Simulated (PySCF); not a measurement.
Molecule: SMILES C[SiH]1CC1, C$_{3}$H$_{8}$Si.

Structure with atom numbers: `[CH3:1][SiH:2]1[CH2:3][CH2:4]1`. Each H is labelled by its parent atom. Ha(C3), Ha(C4) are cis to C1 on the ring; Hb(C3), Hb(C4) are trans to C1 on the ring.

Spin–spin couplings on one PBE0-D3(BJ)/def2-SVP geometry, PySCF 2.14.0 with density-fitted response routines, gas phase, non-relativistic, equivalent pairs averaged (spin–dipole term only in couplings to heteroatoms); isotopes 29Si, 1H, 13C; basis pcJ-1.

**Question.** How do the couplings (Hz) change with the functional? Times are CPU seconds on shared hosts with different chips, so compare them loosely.

**Answer.** 
```tsv
functional	functions	1J(Si2,H(Si2))	1J(C3,Hb(C3))	1J(C3,Ha(C3))	1J(C1,H(C1))	1J(C1,Si2)	1J(Si2,C3)	1J(C3,C4)	core-s
HF	192	-295.6	190.2	187.8	156.6	-111.3	-71.7	31.9	13
LDA	192	-221.5	126.4	125.1	102.7	-37.3	-7.2	0.8	12
PBE	192	-237.6	148.0	146.4	121.6	-49.0	-16.0	6.1	16
KT2	192	-269.7	158.6	156.7	128.4	-42.3	-12.5	-1.5	16
B3LYP	192	-261.2	160.5	158.6	132.8	-61.1	-24.3	10.7	21
PBE0	192	-245.4	152.0	150.3	124.8	-59.6	-24.6	10.0	21
B97-2	192	-253.0	145.3	143.8	119.4	-68.5	-31.7	10.0	28
BHandHLYP	192	-273.4	170.8	168.9	141.6	-75.8	-36.7	17.4	22
CAM-B3LYP	192	-258.3	157.5	155.7	129.8	-63.0	-25.4	11.5	33
```

Hardware used for the timed runs behind this: one thread of Arm Neoverse V2 (where recorded). Some machines were shared with other jobs.
